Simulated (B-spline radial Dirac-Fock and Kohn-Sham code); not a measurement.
# Magnetic form factor of the 5d shell of Pa²¹⁺

System: Pa²¹⁺ in the configuration [Xe] 4f14 5d2.

Level of theory: Dirac-Fock densities; a radial finite-basis atomic code. ⟨j_K⟩ is the integral of the 5d radial density with the spherical Bessel function j_K(4πsr), s = sin θ/λ.

```
s (Å⁻¹)     ⟨j0⟩     ⟨j2⟩    ⟨j4⟩
      0   1.0000   0.0000  0.0000
   0.09   0.9585   0.0165  0.0001
   0.11   0.9385   0.0243  0.0002
   0.14   0.9020   0.0385  0.0005
   0.17   0.8584   0.0551  0.0011
   0.21   0.7908   0.0802  0.0025
   0.25   0.7149   0.1073  0.0048
   0.31   0.5915   0.1486  0.0105
   0.38   0.4441   0.1919  0.0210
   0.47   0.2695   0.2310  0.0406
   0.58   0.1047   0.2440  0.0710
   0.71  -0.0051   0.2127  0.1066
   0.87  -0.0351   0.1348  0.1329
   1.08   0.0067   0.0379  0.1235
   1.32   0.0487  -0.0095  0.0733
```

Radial moments of the shell: ⟨r²⟩ = 0.7080, ⟨r⁴⟩ = 0.6999, ⟨r⁶⟩ = 0.8910 in powers of bohr.

Values without a named source are computed, but for edge energies of neutral atoms, which are taken from tables.
